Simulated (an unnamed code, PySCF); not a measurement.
C₄H₁₀O₂Sn (SMILES C=[CH][Sn]([OH])([OH])[CH2]C), singlet, at a GFN2-xTB geometry (such geometries of metal compounds can be far from the true shape) (all electrons, no relativity), with bond 17-7 at 2.4 times its length. Base run: CASSCF(6,5)/STO-3G run with PySCF.

Input for PySCF:
```python
from pyscf import gto, scf, mcscf
import numpy

mol = gto.M(
    atom='''
C     1.45881487    2.53567375   -0.51683785
C     1.64726656    1.32267615   -0.04168220
Sn    0.13946147   -0.26559787   -0.03988470
O     0.26650300   -1.19730250    1.69983866
O     0.77725178   -1.78033783   -1.19828655
C    -2.01157809    0.17286262   -0.40533900
C    -2.63054266    0.99266551    0.70351609
H     0.52884865    2.85312900   -0.96091072
H     2.23985952    3.28321358   -0.48153146
H     2.58953198    1.03513596    0.40384771
H     0.58006398   -2.09598982    1.60764389
H     0.92254883   -1.58871550   -2.12166720
H    -2.09524567    0.67931758   -1.36490764
H    -2.48744850   -0.80342749   -0.48391486
H    -2.17980976    1.97956488    0.76740846
H    -2.50817788    0.49971088    1.66375357
H    -5.19015399    1.28820984    0.24904631
''',
    basis='sto-3g',
    verbose=4,
)

mf = scf.RHF(mol)
mf.kernel()
mc = mcscf.CASSCF(mf, 5, 6)
mc.fix_spin_(ss=0.0)
mc.kernel()
occ = numpy.linalg.eigvalsh(mc.fcisolver.make_rdm1(mc.ci, mc.ncas, mc.nelecas))[::-1]
ss = mc.fcisolver.spin_square(mc.ci, mc.ncas, mc.nelecas)[0]
print('natural occupations', occ.round(4), ' <S^2>', round(ss, 4))
```

Programs used: unnamed code, PySCF; a row that names a program was run with it.

Each row names what was changed in the base input (with any setting that the change needs).

| change | ΔE vs base (kcal/mol) | natural occupations | <S^2> of the state | outcome |
|---|---|---|---|---|
| base | 0.000 | 2.00 1.89 1.30 0.70 0.11 | 0.00 | converged |
| solver = newton | 0.000 | 2.00 1.89 1.30 0.70 0.11 | 0.00 | converged |
| code = unnamed; correction = SC-NEVPT2, all electrons | -175.5 | - | - | converged |
| active space = 4 electrons, 3 orbitals | - | - | - | not converged |
| active space = 2 electrons, 3 orbitals | [?] | [?] | 0.00 | converged |
| state_average = 2 states | 0.352 | - | - | converged |
| code = unnamed | 0.017 | - | - | converged |
| active space = 4 electrons, 4 orbitals | 0.67 | 1.89 1.30 0.70 0.11 | 0.00 | converged |
| active space = 8 electrons, 9 orbitals | [?] | [?] | 0.00 | converged |
| orbitals = fixed (CASCI) | [?] | 2.00 1.99 1.34 0.66 0.01 | 0.00 | converged |
| orbitals = fixed (CASCI); correction = SC-NEVPT2 | -175.6 | 2.00 1.99 1.34 0.66 0.01 | 0.00 | converged |

Task: Fill in the missing entries.

Result: 
- active space = 2 electrons, 3 orbitals, ΔE vs base (kcal/mol): 26.59
- active space = 2 electrons, 3 orbitals, natural occupations: 1.30 0.70 0.00
- active space = 8 electrons, 9 orbitals, ΔE vs base (kcal/mol): -22.16
- active space = 8 electrons, 9 orbitals, natural occupations: 1.97 1.97 1.89 1.30 0.70 0.11 0.03 0.02 0.00
- orbitals = fixed (CASCI), ΔE vs base (kcal/mol): 38.65

Active orbitals are taken around the Fermi level unless the row says otherwise; CASSCF can end in different local minima, and two programs can end on different orbitals. State-averaged rows give the lowest state.
